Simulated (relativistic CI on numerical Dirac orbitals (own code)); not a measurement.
Slater and spin-orbit integrals, Cm⁴³⁺

Computed by Dirac-Coulomb-Breit CI, orbitals from a KLI potential per configuration, a model potential for QED, unscaled Slater integrals (own radial code, finite nucleus).

Slater integrals F^k, G^k are unscaled and averaged over j, outside the closed core [Ar] 3d10 4p6 4d10; ζ comes from projecting the Hamiltonian with its Breit term on Σ l·s of the shell.

- 4s²4f⁷: F^2(4f,4f) = 361260, F^4(4f,4f) = 236370, F^6(4f,4f) = 173140, ζ(4f) = 39629 cm⁻¹; <r>(4f) = 0.2928, <r^2>(4f) = 0.09772 (bohr units).
- 4s²4f⁶5s: F^2(4f,4f) = 363720, F^4(4f,4f) = 238070, F^6(4f,4f) = 174430, ζ(4f) = 40247, G^3(4f,5s) = 48299 cm⁻¹; <r>(4f) = 0.2911, <r^2>(4f) = 0.09657, <r>(5s) = 0.522, <r^2>(5s) = 0.3044 (bohr units).
- 4s²4f⁵5s²: F^2(4f,4f) = 366320, F^4(4f,4f) = 239880, F^6(4f,4f) = 175790, ζ(4f) = 40870 cm⁻¹; <r>(4f) = 0.2894, <r^2>(4f) = 0.09536 (bohr units).

Averages of the first 6 configurations, taken without configuration mixing, which lowers the lowest level and can move excited configurations by several eV; other configurations of the list can lie among them:

| Configuration | Parity | States | Average energy above the lowest level (eV) |
| --- | --- | --- | --- |
| 4s²4f⁷ | odd | 3432 | 65.2 |
| 4s²4f⁶5s | even | 6006 | 429.1 |
| 4s²4f⁵5s² | odd | 2002 | 808.8 |
| 4s4f⁸ | even | 6006 | 1278.3 |
| 4f⁹ | odd | 2002 | 2495.1 |
| 4f⁷5s² | odd | 3432 | 3241.0 |

Timing: the calculation behind this took 1.1 s of wall time on one thread (processor not recorded).
